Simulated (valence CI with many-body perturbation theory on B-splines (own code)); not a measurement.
Results of a calculation; reference values are marked as such.
# A CI+MBPT run for Rg¹⁰⁶⁺

The program does CI of the valence electrons with many-body perturbation theory for a frozen closed Dirac-Fock core.

Command, and the settings that its task file holds:

```sh
python run_cv.py task.json out
```

```
atom Rg  Z=111  mass_number=282  rms_radius_fm=6.0522
core [He]
valence 2s2 2p1
avg = 1
basis = S
breit = 1
cap = 10000
capref = 1200
cscale = 1
de = -198.017
dress = 0
eps = 2e-08
extrap = 1
h = 0.27
hh = 1
l2 = 3
lcore = 6
maxit = 60
n2 = 5
natural = 1
nlev = 20
nno = [3, 3, 3, 2, 1]
nroot = 26
ns = 4
nsp = [3, 3, 2, 1, 0]
pt2 = 1
qed = 1
rpa = 1
s1 = 1
s2 = 1
s3 = 1
screen = 1
tol = 2e-05
whole = 1
```

Log. The first blocks belong to the next ion, which gives the ionisation energy. Fields: 2J, parity (1 odd), roots, reference size, generating configurations, candidates as configurations/state functions, variational space P, stored matrix elements, Davidson steps; e2 is the range of second-order energies in hartree. The first line gives the box (bohr), its intervals, the orbitals and the steps of their self-consistent field. Window is the range of levels sought, series limit the energy at which the first omitted orbital would enter, core excitation an estimate of the first excitation out of the core, left out the lowest levels not solved, and shifts from estimates the range by which levels moved from their first estimate, all in cm⁻¹.

```
rmax 0.5 intervals 50 orbitals 36 references ['2s2 2p', '2s 2p2', '2p3'] scf 2 t 0.2
2J=0 par=0 roots 2 ref 15 generators 2 cand 92/92 P 107/107 nnz 0 it 0
   second order: generators 3 cand 0/0 e2 -0.00000 -0.00000
2J=0 par=1 roots 2 ref 11 generators 3 cand 73/73 P 84/84 nnz 0 it 0
   second order: generators 3 cand 0/0 e2 -0.00000 -0.00000
2J=2 par=1 roots 2 ref 28 generators 2 cand 188/188 P 215/215 nnz 0 it 0
2J=2 par=1 roots 2 ref 28 generators 2 cand 1/1 P 216/216 nnz 0 it 0
   second order: generators 2 cand 0/0 e2 -0.00000 -0.00000
reference levels 291, estimated 99, window 247189940 1/cm; series limit 361026498, core excitation 1224085552
2J=1 par=1 roots 7 ref 32 generators 6 cand 172/231 P 1413/2067 nnz 0 it 4
2J=1 par=1 roots 7 ref 32 generators 6 cand 122/149 P 1438/2111 nnz 0 it 4
   second order: generators 10 cand 242/296 e2 -0.00000 -0.00000
2J=1 par=0 roots 8 ref 34 generators 7 cand 170/213 P 1400/2077 nnz 0 it 4
2J=1 par=0 roots 8 ref 34 generators 7 cand 132/150 P 1424/2116 nnz 0 it 3
   second order: generators 10 cand 108/111 e2 -0.00000 -0.00000
2J=3 par=1 roots 5 ref 47 generators 6 cand 469/898 P 1474/2907 nnz 1.1e+06 it 4
2J=3 par=1 roots 5 ref 47 generators 7 cand 474/1014 P 1500/2956 nnz 1.2e+06 it 4
   second order: generators 10 cand 584/1272 e2 -0.00000 -0.00000
2J=3 par=0 roots 5 ref 45 generators 6 cand 585/1166 P 1442/2874 nnz 1.1e+06 it 4
2J=3 par=0 roots 5 ref 45 generators 6 cand 421/836 P 1476/2940 nnz 1.2e+06 it 3
   second order: generators 8 cand 387/770 e2 -0.00000 -0.00000
2J=5 par=0 roots 3 ref 39 generators 3 cand 399/898 P 1393/3054 nnz 1.3e+06 it 4
2J=5 par=0 roots 3 ref 39 generators 4 cand 381/931 P 1415/3107 nnz 1.3e+06 it 3
   second order: generators 6 cand 359/878 e2 -0.00000 -0.00000
2J=5 par=1 roots 2 ref 36 generators 2 cand 393/890 P 1364/3016 nnz 1.3e+06 it 4
2J=5 par=1 roots 2 ref 36 generators 3 cand 366/875 P 1390/3078 nnz 1.3e+06 it 3
   second order: generators 4 cand 340/813 e2 -0.00000 -0.00000
left out: unestimated 361098579, estimated 271609101, shifts from estimates -0 to 4
```

(1) What became of the run, and why?

## Answers

(1) It gave no result: the setting left no core shell for the response of the core. The program said: "need at least one array to concatenate".

Time and hardware: the run behind this lasted 1.9 s of wall time on one thread of AMD EPYC 9R45 (Zen 5). The host was shared with other jobs, which can slow a run.
